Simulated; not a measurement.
Nudged elastic band run: AlCl2FH

input.yaml

```yaml
crystal:
  periodic: [false, false, false]
  atoms:
    - { symbol: Al, position_ang: [0.051249, 0.0, -0.132015] }
    - { symbol: H, position_ang: [-0.026334, 0.0, 2.126906] }
    - { symbol: Cl, position_ang: [1.876929, 0.0, -1.194846] }
    - { symbol: F, position_ang: [-1.420222, 0.0, -0.934736] }
    - { symbol: Cl, position_ang: [-0.01392, 0.0, 3.464691] }
magnetization:
  spin_polarized: true
  initial_magnetization: 1
basis:
  gaussian: { orbitals: def2-SVP }
hamiltonian:
  xc: pbe
  dispersion: d4
neb:
  order_check: false
  images: 1
  f_tol: 0.05
  max_iterations: 60
  climbing: false
  final_atoms:
    - { symbol: Al, position_ang: [-0.06011059, 0.0, -0.13461976] }
    - { symbol: H, position_ang: [-0.20203049, 0.0, 2.14931601] }
    - { symbol: Cl, position_ang: [1.87734581, 0.0, -0.97185] }
    - { symbol: F, position_ang: [-1.42703535, 0.0, -1.10710348] }
    - { symbol: Cl, position_ang: [0.27953262, 0.0, 3.39425723] }
  initial_path:
    images:
      - { positions_ang: [[0.051249, 0.0, -0.132015], [-0.026334, 0.0, 2.126906], [1.876929, 0.0, -1.194846], [-1.420222, 0.0, -0.934736], [-0.01392, 0.0, 3.464691]] }
      - { positions_ang: [[0.00152974, 0.0, -0.00021301], [-0.0026259, 0.0, 1.80978222], [1.93528461, 0.0, -1.11077616], [-1.46002634, 0.0, -0.84857088], [-0.00646011, 0.0, 3.47977782]] }
      - { positions_ang: [[-0.06011059, 0.0, -0.13461976], [-0.20203049, 0.0, 2.14931601], [1.87734581, 0.0, -0.97185], [-1.42703535, 0.0, -1.10710348], [0.27953262, 0.0, 3.39425723]] }
```

Launched with:

```bash
$ dft run input.yaml --threads 2 --pin off --max-ram 3072MiB --backend cpu --events-out ev --progress --plain --runs-dir out
```

Output, in part (warnings, iteration lines, the closing report on the highest movable image, with atoms numbered from 0):

```
NEB end point (image 0): max|allowed force component| = 2.783e-2 eV/Å (the criterion of neb.relax_end_points is 1.000e-2)
NEB end point (image 2): max|allowed force component| = 1.361e-2 eV/Å (the criterion of neb.relax_end_points is 1.000e-2)
NEB iter   1: max|band force component| = 1.426e0 eV/Å  barrier→ = 0.4215 eV  barrier← = 0.4239 eV  Δτ_max = 0.1997 Å  (192 SCF iters)
NEB iter   2: max|band force component| = 1.095e0 eV/Å  barrier→ = 0.1936 eV  barrier← = 0.1960 eV  Δτ_max = 0.0892 Å  (35 SCF iters)
NEB iter   3: max|band force component| = 5.960e-1 eV/Å  barrier→ = 0.1142 eV  barrier← = 0.1165 eV  Δτ_max = 0.1382 Å  (30 SCF iters)
NEB iter   4: max|band force component| = 5.089e-1 eV/Å  barrier→ = 0.0351 eV  barrier← = 0.0375 eV  Δτ_max = 0.0508 Å  (31 SCF iters)
NEB iter   5: max|band force component| = 2.109e-1 eV/Å  barrier→ = 0.0130 eV  barrier← = 0.0153 eV  Δτ_max = 0.1147 Å  (29 SCF iters)
NEB iter   6: max|band force component| = 1.130e0 eV/Å  barrier→ = 0.0258 eV  barrier← = 0.0281 eV  Δτ_max = 0.0459 Å  (29 SCF iters)
NEB iter   7: max|band force component| = 2.272e-1 eV/Å  barrier→ = 0.0019 eV  barrier← = 0.0042 eV  Δτ_max = 0.0123 Å  (28 SCF iters)
NEB iter   8: max|band force component| = 1.006e-1 eV/Å  barrier→ = 0.0000 eV  barrier← = 0.0024 eV  Δτ_max = 0.0086 Å  (27 SCF iters)
NEB iter   9: max|band force component| = 3.632e-2 eV/Å  barrier→ = 0.0000 eV  barrier← = 0.0024 eV  Δτ_max = 0.0000 Å  (58 SCF iters)
Total energy: -34349.40154683 eV, -1262.3172239853 hartree
Atom 0 at     0.051249     0.000000    -0.132015 Å, force     0.027833     0.000000     0.004923 eV/Å
Atom 1 at    -0.026334     0.000000     2.126906 Å, force     0.000852     0.000000     0.010998 eV/Å
Atom 2 at     1.876929     0.000000    -1.194846 Å, force    -0.013745    -0.000000     0.004915 eV/Å
Atom 3 at    -1.420222     0.000000    -0.934736 Å, force    -0.014545    -0.000000    -0.012307 eV/Å
Atom 4 at    -0.013920     0.000000     3.464691 Å, force    -0.000396    -0.000000    -0.008530 eV/Å
Dipole moment:     0.073482    -0.000000    -0.109927 e Å
```

The forces met the threshold. The highest image is an end point: on this band no image between the ends rises above it. So few images can step over the top or miss a turn of the path.

Final band:

```
image  path coordinate (Å)  energy (eV)
    0                 0.00        0.000
    1                 0.23       -0.001
    2                 0.46       -0.002
```

Run time: 21 s on 2 threads of Arm Neoverse V1, on a shared host, peak memory 0.15 GiB.
